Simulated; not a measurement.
Species: Pt IV. Configuration: [Kr] 4d10 4f14 5p6 5d7 5f2 (not the ground configuration).

Calculated with a radial shooting solver on a logarithmic mesh with Libxc functionals: non-relativistic Kohn-Sham, HCTH/407, spin-polarised, spherical densities, point nucleus; open shells are filled with parallel spins first (spin-orbit coupling, left out, can overturn this in heavy ions); relativity is left out, which matters for an element this heavy.

Energy parts (hartree):
| part | energy |
|---|---|
| total | -17335.8224 |
| kinetic | 17331.6227 |
| electron-nucleus | -41143.5936 |
| Hartree | 6820.4562 |
| exchange-correlation | -344.3077 |

Orbitals (lengths in bohr, moments of r in powers of bohr; r(max) is where P^2 peaks):
orbital  occ.  eigenvalue (hartree)   r(max)      <r>
1s up       1             -2616.647  0.01289  0.01942
1s down     1             -2616.647  0.01289  0.01942
2s up       1             -437.5048  0.07007  0.08182
2s down     1             -437.4927  0.07007  0.08181
2p up       3             -420.5985  0.05434  0.06914
2p down     3             -420.5889  0.05434  0.06914
3s up       1             -103.5494   0.1916   0.2067
3s down     1             -103.5419   0.1916   0.2067
3p up       3             -95.58200   0.1803   0.1970
3p down     3             -95.57471   0.1803   0.1970
3d up       5             -80.70101   0.1416   0.1721
3d down     5             -80.69138   0.1416   0.1721
4s up       1             -23.27347   0.4280   0.4560
4s down     1             -23.26400   0.4281   0.4560
4p up       3             -19.85115   0.4274   0.4605
4p down     3             -19.84101   0.4275   0.4604
4d up       5             -13.56035   0.4204   0.4694
4d down     5             -13.54786   0.4205   0.4692
4f up       7              -5.14421   0.3781   0.4986
4f down     7              -5.12609   0.3781   0.4970
5p up       3              -3.77805    1.002    1.104
5p down     3              -3.66559   0.9973    1.099
5d up       5              -1.99385    1.167    1.351
5d down     2              -1.87188    1.161    1.364
5f up       2              -0.53688    2.400    2.960
5f down     0              -0.45982    2.681    2.457

The highest occupied level is 5f up at -14.609 eV. Summed over all electrons, <r^2> = 52.87 bohr^2, which gives a Langevin (diamagnetic) susceptibility term of -41.9 x 10^-6 cm^3/mol. The spin density at the nucleus is -0.2091 e/bohr^3 (1s -0.0679, 2s -0.2649, 3s -0.2881, 4s 0.4118). The electron density at the nucleus is 3.397e+05 e/bohr^3.

The calculation behind this needed 0.32 s (wall time) on one thread (processor not recorded).
